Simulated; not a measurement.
Reactions of `[CH3][AlH][SH]`.

Isolated molecules relaxed with PBE0-D4/def2-TZVP; ΔE leaves out vibrations. CBS: MP2 limit from def2 TZ/QZ plus the TZ coupled-cluster correction, frozen cores. Small cases extrapolate CCSD(T) itself. Functionals use def2-TZVPP. B3LYP here is the variant with VWN-RPA as its local correlation; programs differ in this. Open shells (•) are unrestricted, without spin–orbit coupling. Spin–orbit coupling would lower the free atoms: a little for Cl. Bonds to Br, Se are less sure, by a few kJ/mol each and by 10 to 20 or more in all where they break to atoms, as the def2 sets lack core-valence functions. Scalar relativity is left out up to krypton. One conformer a species, not always the lowest. Close contacts that the SMILES don't draw, and that count in the energies: H···Al 1.94 Å in `CB[Se][AlH][SH]`.

```csv
reaction,ωB97M-V (kJ/mol),PBE0-D4 (kJ/mol),MP2/CBS(def2) (kJ/mol),B3LYP-D4 (kJ/mol)
`[CH3][AlH][SH]` + H₂ → `[AlH2][SH]` + CH₄,-21,-22,-16,-24
`[CH3][AlH][SH]` + Cl• → `[CH3][Al][SH]`• + HCl,-76,-94,-95,-79
`[CH3][AlH][SH]` + `CB(Br)CF` → `[CH3][Al]([SH])[Br]` + `CBCF`,-73,-71,-74,-73
`[CH3][AlH][SH]` + HBr → `[SH][AlH][Br]` + CH₄,-166,-167,-176,-168
`[CH3][AlH][SH]` + `CB[Se]CF` → `CB[Se][AlH][SH]` + `CCF`,-127,-135,-141,-121
`[CH3][AlH][SH]` + `F[SiH](F)S[SiH3]` → `[CH3][AlH][S][SiH3]` + `F[SiH](F)S`,2,1,1,2
`[CH3][AlH][SH]` + `CNCSS` → `[CH3][Al]([SH])[SH]` + `CNCS`,-122,-118,-127,-115
`[CH3][AlH][SH]` + `C[SiH2]O` → `[CH3][AlH][O][SiH2]C` + H₂S,-44,-35,-42,-49
`[CH3][AlH][SH]` + `C=N` → `C=[N][AlH][SH]` + CH₄,-75,-74,-80,-83
`[CH3][AlH][SH]` + `CBN` → `CB[NH][AlH][CH3]` + H₂S,43,50,44,42
```

**Question.** Give the CCSD(T)/CBS values in the same order. (Estimate.)

**Answer.** The program gave: -20, -80, -73, -170, -135, 1, -127, -44, -75, 43 kJ/mol.

Largest T1 diagnostic: 0.014, for `[CH3][Al][SH]`•.

Extrapolated directly: `[CH3][AlH][SH]` + H₂ → `[AlH2][SH]` + CH₄.

Wall-clock times of runs on species here (2 to 14 atoms): PBE0-D4/def2-TZVPP single point (27 runs), 0.05 to 6.5 s each on 2 to 4 threads; B97M-V/def2-TZVPP single point (19 runs), 0.15 to 19 s each on 2 to 4 threads; PBE0-D4/def2-TZVP relaxation (27 runs), 0.15 s to 1.8 min each on 2 to 4 threads, plus one NVIDIA H100 GPU for one of the runs; PBE0-D4/def2-TZVP vibrational analysis (19 runs), 0.15 s to 2.5 min each on 2 to 4 threads. They ran on various AMD EPYC, Arm Neoverse and Intel Xeon processors (where recorded). Some hosts and some GPUs were shared with other jobs. The program was a development build.
